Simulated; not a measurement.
The numbers below are computed, except where a source is named.
Species: Pa LXVI. Configuration: [Ar] 3d7.5 4s0.5 (fractional occupations, a model configuration).

Code: a radial shooting solver on a logarithmic mesh with Libxc functionals. Model: Dirac Kohn-Sham, PBEsol, spin-unpolarised, spherical densities, finite nucleus; open shells fill j = l - 1/2 first; Fermi nuclear charge, rms radius 5.6995 fm.

Energy parts (eV):
total: -631286.38
kinetic: 787063.79
electron-nucleus: -1497880.76
Hartree: 87462.37
exchange-correlation: -7931.78

Orbitals (lengths in bohr, moments of r in powers of bohr; r(max) is where P^2 peaks):
1s1/2: occ. 2; eigenvalue (eV) -117091.7; r(max) 0.008292; <1/r> 120.1; <r^4> 2.080e-07; <r^2> 0.0002703; small-component weight 1.24e-01
2s1/2: occ. 2; eigenvalue (eV) -25333.69; r(max) 0.04931; <1/r> 30.41; <r^4> 0.00002789; <r^2> 0.003960; small-component weight 2.94e-02
2p1/2: occ. 2; eigenvalue (eV) -24630.04; r(max) 0.03525; <1/r> 30.37; <r^4> 0.00001593; <r^2> 0.002729; small-component weight 2.95e-02
2p3/2: occ. 4; eigenvalue (eV) -20978.43; r(max) 0.04401; <1/r> 22.59; <r^4> 0.00002935; <r^2> 0.003874; small-component weight 2.51e-02
3s1/2: occ. 2; eigenvalue (eV) -9318.808; r(max) 0.1370; <1/r> 11.45; <r^4> 0.0008817; <r^2> 0.02427; small-component weight 1.07e-02
3p1/2: occ. 2; eigenvalue (eV) -9016.276; r(max) 0.1265; <1/r> 11.37; <r^4> 0.0007353; <r^2> 0.02165; small-component weight 1.06e-02
3p3/2: occ. 4; eigenvalue (eV) -8114.458; r(max) 0.1430; <1/r> 9.298; <r^4> 0.001109; <r^2> 0.02690; small-component weight 9.42e-03
3d3/2: occ. 4; eigenvalue (eV) -7660.052; r(max) 0.1093; <1/r> 9.167; <r^4> 0.0006700; <r^2> 0.01984; small-component weight 9.22e-03
3d5/2: occ. 3.5; eigenvalue (eV) -7469.946; r(max) 0.1136; <1/r> 8.745; <r^4> 0.0007536; <r^2> 0.02121; small-component weight 8.92e-03
4s1/2: occ. 0.5; eigenvalue (eV) -4726.194; r(max) 0.2831; <1/r> 5.693; <r^4> 0.01127; <r^2> 0.09021; small-component weight 5.13e-03

The highest occupied level is 4s1/2 at -4726.2 eV. The density falls to 0.001 e/bohr^3 at r = 0.64 bohr.

The calculation behind this needed 0.1 s of wall time on one thread (processor not recorded).
